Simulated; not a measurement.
A set of 12 reactions (atomization), with CCSD(T)/CBS values in kJ/mol:

| reaction | ΔE |
| --- | --- |
| `[OH][GaH][Cl]` → Cl• + Ga• + 2 H• + O• | 1508.0 |
| `FCCI` → 2 C• + F• + 4 H• + I• | 2838.3 |
| `N[SiH2]N[CH2][AlH2]` → Al• + C• + 9 H• + 2 N• + Si• | 4599.2 |
| `C[O][GeH]([Cl])[SeH]` → C• + Cl• + Ge• + 5 H• + O• + Se• | 3280.9 |
| `C[Si]1(F)CCO1` → 3 C• + F• + 7 H• + O• + Si• | 5341.2 |
| `CC=C=N` → 3 C• + 5 H• + N• | 3684.8 |
| `C=C=CCCl` → 4 C• + Cl• + 5 H• | 4081.9 |
| `NC(O)=[Se]` → C• + 3 H• + N• + O• + Se• | 2566.4 |
| `B[Si](O)([SiH3])Cl` → B• + Cl• + 6 H• + O• + 2 Si• | 3571.0 |
| `[F][Ge]([F])([F])[Cl]` → Cl• + 3 F• + Ge• | 1803.1 |
| `B/C=C(/O)OC` → B• + 3 C• + 7 H• + 2 O• | 5168.4 |
| `[F][Al]([Cl])[GeH3]` → Al• + Cl• + F• + Ge• + 3 H• | 2149.4 |

Calculated with an electronic-structure code (gas phase, PBE0-D4/def2-TZVP geometries, no zero-point term in ΔE). CCSD(T)/CBS adds triple-zeta CCSD(T) − MP2 to the extrapolated MP2 energy (def2 sets, frozen cores). This one scheme is used for every species, atoms too. DFT in def2-TZVPP. B3LYP here is the variant with VWN-RPA as its local correlation; programs differ in this. Open shells (•) are unrestricted, without spin–orbit coupling. Spin–orbit coupling would lower the free atoms: a little for Al, B, C, Cl, F, O, Si; clearly for Ga, Ge, Se; strongly for I. def2 core potentials past Kr. Bonds to Ga, Ge, I, Se are less sure, by a few kJ/mol each and by 10 to 20 or more in all where they break to atoms, as the def2 sets lack core-valence functions. Scalar relativity is left out up to krypton. One conformer a species, not always the lowest. Close contacts that the SMILES don't draw, and that count in the energies: Cl···B 2.33 Å in `B[Si](O)([SiH3])Cl`.

Give the mean, mean absolute and largest difference (level minus CCSD(T)/CBS, kJ/mol) for: PBE-D4, r2SCAN-D4, B3LYP-D4, ωB97M-V, PBE, r2SCAN, PBE0, B3LYP, HF/def2-TZVPP, MP2/def2-TZVPP, SCS-MP2/def2-TZVPP, HF/def2-QZVPP, SCS-MP2/def2-QZVPP, CCSD/CBS(def2). (Best estimate.)

The program gave:
| level | mean | mean absolute | largest |
| --- | --- | --- | --- |
| PBE-D4 | 70.0 | 76.1 | 177.8 |
| r2SCAN-D4 | 11.5 | 18.1 | 56.9 |
| B3LYP-D4 | -11.9 | 29.3 | -58.9 |
| ωB97M-V | 2.8 | 20.9 | 39.2 |
| PBE | 51.0 | 62.0 | 154.8 |
| r2SCAN | 6.8 | 16.9 | 50.8 |
| PBE0 | -16.8 | 40.0 | -66.2 |
| B3LYP | -42.6 | 46.0 | -84.9 |
| HF/def2-TZVPP | -957.4 | 957.4 | -1423.9 |
| MP2/def2-TZVPP | -21.8 | 34.8 | -116.1 |
| SCS-MP2/def2-TZVPP | -48.6 | 48.6 | -80.5 |
| HF/def2-QZVPP | -952.2 | 952.2 | -1418.6 |
| SCS-MP2/def2-QZVPP | 12.2 | 13.4 | 32.7 |
| CCSD/CBS(def2) | -56.3 | 56.3 | -86.4 |

The largest T1 diagnostic in the set is 0.018, for Al• (customary mark 0.045).

CCSD(T)/CBS is a level of theory with its own doubt, and the functionals carry their triple-zeta basis error, so these figures describe this set and don't rank the functionals.

Wall times of runs on species here (5 to 14 atoms): PBE-D4/def2-TZVPP single point (12 runs), 1.6 to 5.5 s each on 2 to 4 threads, plus one NVIDIA H100 GPU for one of the runs; B3LYP-D4/def2-TZVPP single point (12 runs), 2 to 14 s each on 2 to 4 threads, plus one NVIDIA H100 GPU for one of the runs; B97M-V/def2-TZVPP single point (6 runs), 3.7 to 9.5 s each on 2 threads; wB97M-V/def2-TZVPP single point (12 runs), 5.5 to 25 s each on 2 to 4 threads, plus one NVIDIA H100 GPU for one of the runs; PBE0-D4/def2-TZVP relaxation (12 runs), 7 s to 2 min each on 2 to 4 threads, plus one NVIDIA H100 GPU for 3 of the runs; PBE0-D4/def2-TZVP vibrational analysis (6 runs), 43 s to 2.1 min each on 2 threads, plus one NVIDIA H100 GPU for one of the runs. They ran on various AMD EPYC, Arm Neoverse and Intel Xeon processors (where recorded). Some hosts and some GPUs were shared with other jobs. The program was a development build.
